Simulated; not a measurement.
Born–Oppenheimer molecular dynamics of C$_{3}$H$_{10}$FNSi (16 atoms, charge 0, multiplicity 1). It goes on from the last frame of an earlier run, with new velocities.

These are results of RKS BLYP-D4/6-31G, not measurements.

```json
{"ensemble": "NVE (Milne-controlled integrator)", "time step": "0.5 fs", "steps asked": "100", "starting velocities drawn for": "300 K", "seed": "594104"}
```

First frame:

```xyz
16
Properties=species:S:1:pos:R:3
C 0.055 -1.160 1.217
C 0.582 -0.192 0.166
C 1.386 -0.925 -0.863
F 0.509 -1.840 -1.605
Si -0.764 0.904 -0.734
N -1.421 2.106 0.322
H 0.895 -1.683 1.713
H -0.681 -1.906 0.794
H -0.415 -0.537 1.981
H 1.252 0.555 0.669
H 1.766 -0.201 -1.600
H 2.179 -1.566 -0.458
H -0.097 1.354 -2.015
H -2.043 0.112 -1.066
H -2.407 2.472 0.230
H -0.737 2.779 0.780
```

(1) How far do the bonds stretch over the last three quarters of this one trajectory? (Pairs bonded in most of those frames.)

## Answers

(1) 
```
   bond  mean (Å)  spread (Å)  shortest  longest
  C1–C2     1.556       0.029      1.52     1.60
  C1–H7     1.105       0.016      1.08     1.13
  C1–H8     1.103       0.028      1.06     1.15
  C1–H9     1.109       0.022      1.07     1.14
  C2–C3     1.540       0.030      1.50     1.58
 C2–Si5     1.978       0.065      1.90     2.06
 C2–H10     1.113       0.014      1.09     1.13
  C3–F4     1.487       0.026      1.43     1.52
 C3–H11     1.105       0.010      1.09     1.12
 C3–H12     1.109       0.017      1.08     1.14
 Si5–N6     1.797       0.050      1.72     1.86
Si5–H13     1.524       0.046      1.46     1.59
Si5–H14     1.518       0.027      1.47     1.56
 N6–H15     1.020       0.025      0.98     1.06
 N6–H16     1.021       0.030      0.98     1.07
```

Mean temperature of the second half: 223 K. The conserved energy stayed within 0.028 meV per atom of its start (net change -0.015 meV per atom), so the integration is sound. A run of 0.05 ps of so small a system gives no equilibrium averages. Limits of this set-up: no polarisation functions.

Time of the run: 11 min on 1 thread of Arm Neoverse N1 (shared host), peak memory 0.12 GiB.
